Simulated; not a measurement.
Reactions of `[Cl][GeH2][Br]`.

Gas-phase electronic energies from the program, PBE0-D4/def2-TZVP geometries. CCSD(T)/CBS adds triple-zeta CCSD(T) − MP2 to the extrapolated MP2 energy (def2 sets, frozen cores). This one scheme is used for every species, atoms too. Open shells (•) are unrestricted, without spin–orbit coupling. Spin–orbit coupling would lower the free atoms: a little for Cl. For Br, Ge outer-core shells are correlated without core-valence functions, so the limit isn't a true one: a few kJ/mol of doubt a bond, and 10 to 20 or more in all where bonds break to atoms. Scalar relativity is left out up to krypton. One conformer a species, not always the lowest.

Task: Order these by ΔE at CCSD(T)/CBS, lowest first. (An estimate is asked.)
A. `[Cl][GeH2][Br]` + CH₄ → `[CH3][GeH2][Br]` + HCl
B. `[Cl][GeH2][Br]` + `N=CS` → `S/C=[N]/[GeH2][Cl]` + HBr
C. `[Cl][GeH2][Br]` + HBr → `[Br][GeH2][Br]` + HCl
D. `[Cl][GeH2][Br]` + `CF` → `F[CH2][GeH2][Br]` + HCl
E. `[Cl][GeH2][Br]` → Cl• + `[GeH2][Br]`•
F. `[Cl][GeH2][Br]` → HBr + `[Cl][GeH]`
G. `[Cl][GeH2][Br]` + `S[SiH2]Cl` → `Cl[SiH2][S][GeH2][Cl]` + HBr
H. `[Cl][GeH2][Br]` + `O[SiH2]F` → `F[SiH2][O][GeH2][Cl]` + HBr

Result: C (-9.1 kJ/mol), G (+21.1 kJ/mol), H (+30.1 kJ/mol), B (+64.9 kJ/mol), A (+77.1 kJ/mol), D (+93.2 kJ/mol), F (+191.1 kJ/mol), E (+417.2 kJ/mol).

Largest T1 diagnostic: 0.014, for `N=CS`.

Wall-clock times of runs on species here (2 to 9 atoms): PBE0-D4/def2-TZVP relaxation (16 runs), 0.65 to 41 s each on 2 to 4 threads, plus one NVIDIA H100 GPU for one of the runs; PBE0-D4/def2-TZVP vibrational analysis (14 runs), 1.5 s to 3.5 min each on 2 to 4 threads. They ran on various AMD EPYC, Arm Neoverse and Intel Xeon processors (where recorded). Some hosts and some GPUs were shared with other jobs. The program was a development build.
